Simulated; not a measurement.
Relaxation of BCl2 (intended: SMILES Cl[B]Cl; positions of B2 and Cl3 exchanged). Method: PBE/def2-TZVP, unrestricted.

Input:
```yaml
crystal:
  periodic: [false, false, false]
  atoms:
    - { symbol: Cl, position_ang: [-1.4754, -0.3185, 0.025] }
    - { symbol: B, position_ang: [1.4919, -0.2277, -0.0252] }
    - { symbol: Cl, position_ang: [-0.0165, 0.5462, 0.0002] }
basis:
  gaussian: { orbitals: def2-TZVP }
hamiltonian:
  xc: pbe
magnetization:
  spin_polarized: true
  initial_magnetization: 1
relax:
  f_tol: 0.004
  max_steps: 150
  escape_saddle: false
```

Output:

```
[...]
integrals: 0.03 GiB planned
681 factors; their error is unknown
mean field: 0.30 GiB planned
mean field evaluation 1: about -25699.9629 eV, gradient 2.3e1 eV
mean field evaluation 2: about -25671.7681 eV, gradient 6.0e1 eV
mean field evaluation 4: about -25703.5270 eV, gradient 4.5e0 eV
mean field evaluation 8: about -25703.6075 eV, gradient 1.5e-1 eV
mean field evaluation 16: about -25703.6035 eV, gradient 2.9e-4 eV
mean field evaluation 32: about -25702.4807 eV, gradient 4.9e0 eV
mean field -25703.60353349 eV, -944.5900073274 hartree, gradient 4.1e-5 eV, S^2 0.755957; 2 other end points of the search recorded, 0 dependent functions left out
the calculation of the forces begins
reference -25703.60356651 eV, -944.5900085408 hartree; 20, 19 occupied and 85, 86 virtual orbitals, 681 factors
relax step   1: F+E_penalty+E_count = -25703.60353349 eV  Δ(F+E_penalty+E_count) = +0.000e0 eV  max|allowed force component| = 1.377e1 eV/Å  Δτ_max = 0.0000 Å  (100 SCF iters, accepted)
these checks for a lower state are left out or cut short: starts, cluster_reference, orbital_swaps, neighbouring_geometries, increment
integrals: 0.03 GiB planned
681 factors; their error is unknown
mean field: 0.30 GiB planned
mean field -25706.25800942 eV, -944.6875575187 hartree, gradient 1.4e-5 eV, S^2 0.765440; 0 other end points of the search recorded, 0 dependent functions left out
the calculation of the forces begins
reference -25706.25804203 eV, -944.6875587171 hartree; 20, 19 occupied and 85, 86 virtual orbitals, 681 factors
relax step   2: F+E_penalty+E_count = -25706.25800942 eV  Δ(F+E_penalty+E_count) = -2.654e0 eV  max|allowed force component| = 5.530e0 eV/Å  Δτ_max = 0.1888 Å  (45 SCF iters, accepted)
these checks for a lower state are left out or cut short: starts, cluster_reference, orbital_swaps, neighbouring_geometries, increment
integrals: 0.03 GiB planned
681 factors; their error is unknown
mean field: 0.29 GiB planned
mean field -25707.28190800 eV, -944.7251850974 hartree, gradient 2.4e-5 eV, S^2 0.776730; 0 other end points of the search recorded, 0 dependent functions left out
the calculation of the forces begins
reference -25707.28194192 eV, -944.7251863440 hartree; 20, 19 occupied and 85, 86 virtual orbitals, 681 factors
relax step   3: F+E_penalty+E_count = -25707.28190800 eV  Δ(F+E_penalty+E_count) = -1.024e0 eV  max|allowed force component| = 2.406e0 eV/Å  Δτ_max = 0.1906 Å  (44 SCF iters, accepted)
these checks for a lower state are left out or cut short: starts, cluster_reference, orbital_swaps, neighbouring_geometries, increment
integrals: 0.03 GiB planned
681 factors; their error is unknown
mean field: 0.29 GiB planned
mean field evaluation 64: about -25707.6827 eV, gradient 2.0e-5 eV
mean field -25707.68266814 eV, -944.7399127610 hartree, gradient 2.0e-5 eV, S^2 0.775249; 0 other end points of the search recorded, 0 dependent functions left out
the calculation of the forces begins
reference -25707.68270313 eV, -944.7399140468 hartree; 20, 19 occupied and 85, 86 virtual orbitals, 681 factors
relax step   4: F+E_penalty+E_count = -25707.68266814 eV  Δ(F+E_penalty+E_count) = -4.008e-1 eV  max|allowed force component| = 9.536e-1 eV/Å  Δτ_max = 0.2000 Å  (44 SCF iters, accepted)
these checks for a lower state are left out or cut short: starts, cluster_reference, orbital_swaps, neighbouring_geometries, increment
integrals: 0.03 GiB planned
681 factors; their error is unknown
mean field: 0.29 GiB planned
mean field -25707.81458427 eV, -944.7447605894 hartree, gradient 1.4e-5 eV, S^2 0.763934; 0 other end points of the search recorded, 0 dependent functions left out
the calculation of the forces begins
reference -25707.81461981 eV, -944.7447618953 hartree; 20, 19 occupied and 85, 86 virtual orbitals, 681 factors
relax step   5: F+E_penalty+E_count = -25707.81458427 eV  Δ(F+E_penalty+E_count) = -1.319e-1 eV  max|allowed force component| = 1.523e-1 eV/Å  Δτ_max = 0.2000 Å  (48 SCF iters, accepted)
these checks for a lower state are left out or cut short: starts, cluster_reference, orbital_swaps, neighbouring_geometries, increment
integrals: 0.03 GiB planned
681 factors; their error is unknown
mean field: 0.28 GiB planned
mean field -25707.83869994 eV, -944.7456468238 hartree, gradient 2.0e-5 eV, S^2 0.754473; 0 other end points of the search recorded, 0 dependent functions left out
the calculation of the forces begins
reference -25707.83873560 eV, -944.7456481344 hartree; 20, 19 occupied and 85, 86 virtual orbitals, 681 factors
relax step   6: F+E_penalty+E_count = -25707.83869994 eV  Δ(F+E_penalty+E_count) = -2.412e-2 eV  max|allowed force component| = 7.081e-2 eV/Å  Δτ_max = 0.1999 Å  (51 SCF iters, accepted)
these checks for a lower state are left out or cut short: starts, cluster_reference, orbital_swaps, neighbouring_geometries, increment
integrals: 0.03 GiB planned
681 factors; their error is unknown
mean field: 0.29 GiB planned
mean field -25707.84200157 eV, -944.7457681564 hartree, gradient 1.9e-5 eV, S^2 0.753345; 0 other end points of the search recorded, 0 dependent functions left out
the calculation of the forces begins
reference -25707.84203743 eV, -944.7457694744 hartree; 20, 19 occupied and 85, 86 virtual orbitals, 681 factors
relax step   7: F+E_penalty+E_count = -25707.84200157 eV  Δ(F+E_penalty+E_count) = -3.302e-3 eV  max|allowed force component| = 8.166e-2 eV/Å  Δτ_max = 0.0961 Å  (45 SCF iters, accepted)
these checks for a lower state are left out or cut short: starts, cluster_reference, orbital_swaps, neighbouring_geometries, increment
integrals: 0.03 GiB planned
681 factors; their error is unknown
mean field: 0.28 GiB planned
mean field evaluation 96: about -25707.8433 eV, gradient 2.7e-2 eV
mean field -25707.84326378 eV, -944.7458145419 hartree, gradient 2.0e-5 eV, S^2 0.753281; 0 other end points of the search recorded, 0 dependent functions left out
the calculation of the forces begins
reference -25707.84329974 eV, -944.7458158635 hartree; 20, 19 occupied and 85, 86 virtual orbitals, 681 factors
relax step   8: F+E_penalty+E_count = -25707.84326378 eV  Δ(F+E_penalty+E_count) = -1.262e-3 eV  max|allowed force component| = 4.179e-3 eV/Å  Δτ_max = 0.0241 Å  (40 SCF iters, accepted)
these checks for a lower state are left out or cut short: starts, cluster_reference, orbital_swaps, neighbouring_geometries, increment
integrals: 0.03 GiB planned
681 factors; their error is unknown
mean field: 0.28 GiB planned
mean field -25707.84327417 eV, -944.7458149239 hartree, gradient 2.4e-5 eV, S^2 0.753275; 0 other end points of the search recorded, 0 dependent functions left out
the calculation of the forces begins
reference -25707.84331014 eV, -944.7458162456 hartree; 20, 19 occupied and 85, 86 virtual orbitals, 681 factors
relax step   9: F+E_penalty+E_count = -25707.84327417 eV  Δ(F+E_penalty+E_count) = -1.039e-5 eV  max|allowed force component| = 5.358e-4 eV/Å  Δτ_max = 0.0033 Å  (36 SCF iters, accepted)
integrals: 0.03 GiB planned
681 factors; their error is unknown
mean field: 0.28 GiB planned
mean field evaluation 128: about -25707.8433 eV, gradient 1.2e-4 eV
mean field evaluation 160: about -25707.7870 eV, gradient 2.6e0 eV
mean field -25707.84327417 eV, -944.7458149239 hartree, gradient 2.4e-5 eV, S^2 0.753275; 9 other end points of the search recorded, 0 dependent functions left out
the calculation of the forces begins
reference -25707.84331014 eV, -944.7458162456 hartree; 20, 19 occupied and 85, 86 virtual orbitals, 681 factors
Total energy: -25707.84331014 eV, -944.7458162456 hartree
Atom 0 at    -2.360826    -0.225297     0.039962 Å, force    -0.000016     0.000196     0.000000 eV/Å
Atom 1 at     2.025075     0.191578    -0.034278 Å, force     0.000243     0.000339    -0.000004 eV/Å
Atom 2 at     0.335751     0.033718    -0.005684 Å, force    -0.000228    -0.000536     0.000004 eV/Å
Dipole moment:     0.621625     0.059607    -0.010522 e Å
```

Vibrations at the relaxed geometry, end of the output:

```
the calculation of the forces begins
reference -25707.84331000 eV, -944.7458162403 hartree; 20, 19 occupied and 85, 86 virtual orbitals, 681 factors
these checks for a lower state are left out or cut short: stability, starts, cluster_reference, orbital_swaps, neighbouring_geometries, increment
integrals: 0.03 GiB planned
681 factors; their error is unknown
mean field: 0.28 GiB planned
mean field -25707.84327214 eV, -944.7458148492 hartree, gradient 1.6e-6 eV, S^2 0.753276; 0 other end points of the search recorded, 0 dependent functions left out
the calculation of the forces begins
reference -25707.84330822 eV, -944.7458161751 hartree; 20, 19 occupied and 85, 86 virtual orbitals, 681 factors
Total energy: -25707.84330997 eV, -944.7458162392 hartree
Atom 0 at    -2.360826    -0.225297     0.039962 Å, force     0.000003     0.000185    -0.000000 eV/Å
Atom 1 at     2.025075     0.191578    -0.034278 Å, force     0.000279     0.000321    -0.000005 eV/Å
Atom 2 at     0.335751     0.033718    -0.005684 Å, force    -0.000283    -0.000506     0.000005 eV/Å
Dipole moment:     0.621625     0.059608    -0.010522 e Å
Vibrations: 56.89 56.89 142.17 847.70 cm⁻¹, zero-point energy 0.068417 eV
```

Outcome: it ends as a unit of BCl + Cl held by a long Cl1···Cl3 bond of 2.71 Å; minimum. Which piece holds the spin is not read from the run. Another start of this set ends 80.1 kcal/mol lower at this level (the intended structure, SMILES Cl[B]Cl; C2v). <S²> = 0.75. Bonds are judged by distance (1.2 times the sum of covalent radii, 1.32 for bridging hydrogen, 1.5 where pieces are held stiffly; atoms across a flat four-ring of two O, N, S or halogen bridges, and doubly bridged s-block atoms, are not joined). Atom labels in these lines count from 1, the log counts from 0.
